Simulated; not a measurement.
## Energy profile

The step: SiNH₅ ([NH2][SiH3]) + CH₂F ([CH2][F]) → SiNH₄ ([NH][SiH3]) + CH₃F ([CH3][F]); bonds formed: H1–C4; bonds broken: H1–N2 (atoms numbered as in the saddle structure below).

| atom | x (Å) | y (Å) | z (Å) |
| --- | --- | --- | --- |
| H1 | -0.6846 | -0.2130 | -0.5192 |
| N2 | -0.2773 | -1.0727 | 0.4084 |
| Si3 | 1.2519 | -0.4924 | 1.0240 |
| C4 | -1.0659 | 0.7345 | -1.2713 |
| F5 | -0.3954 | 1.8615 | -0.9274 |
| H6 | -1.0401 | -0.9971 | 1.0804 |
| H7 | 2.1815 | -0.3687 | -0.1257 |
| H8 | 1.2065 | 0.8101 | 1.7474 |
| H9 | 1.7568 | -1.5263 | 1.9701 |
| H10 | -0.7950 | 0.4102 | -2.2777 |
| H11 | -2.1383 | 0.8541 | -1.1092 |

Electronic energies by CCSD(T) at an estimated basis limit (MP2 extrapolated from triple and quadruple zeta, plus CCSD(T) − MP2 in triple zeta), on PBE0-D4/def2-TZVP structures; CH₇FNSi, doublet; no counterpoise correction; spin–orbit coupling, which lowers free halogen atoms and radicals such as OH and SH, is left out. Computed with an electronic-structure code (basis: def2-TZVPP and def2-QZVPP); correlated methods freeze the cores; orbitals are unrestricted. Extrapolation: Hartree–Fock as exp(−7.88 √X), correlation as X^−2.97.

Problem. Give the profile in kJ/mol, counted from the separated reactants. (To be estimated.)

Solution. Computed:
```
                                                                                                                                point  kJ/mol
separated: SiNH₅ (linked as [NH2][SiH3]; H1, N2, Si3, H6, H7, H8, H9; singlet) + CH₂F (linked as [CH2][F]; C4, F5, H10, H11; doublet)     0.0
                                                                                                                      start structure   -11.3
                                                                                                                               saddle    81.5
                                                                                                                        end structure    26.8
 separated: CH₃F (linked as [CH3][F]; H1, C4, F5, H10, H11; singlet) + SiNH₄ (linked as [NH][SiH3]; N2, Si3, H6, H7, H8, H9; doublet)    39.7
```

No T1 diagnostic of these runs exceeds 0.018. ⟨S²⟩ of the unrestricted Hartree–Fock references: 0.76 to 0.79 (a pure state has 0.75).

Radical steps of this kind take place in plasma deposition and etching.

For scale, one of the runs: CCSD(T)/def2-TZVPP, 233 basis functions, launched by `dft run in.yaml --threads 8 --pin off --events-out ev --progress --plain --max-ram 19148MiB`. Hardware: 8 CPU threads of an Arm Neoverse V2, shared host. Wall time 3.8 min; peak host memory 11 GiB.
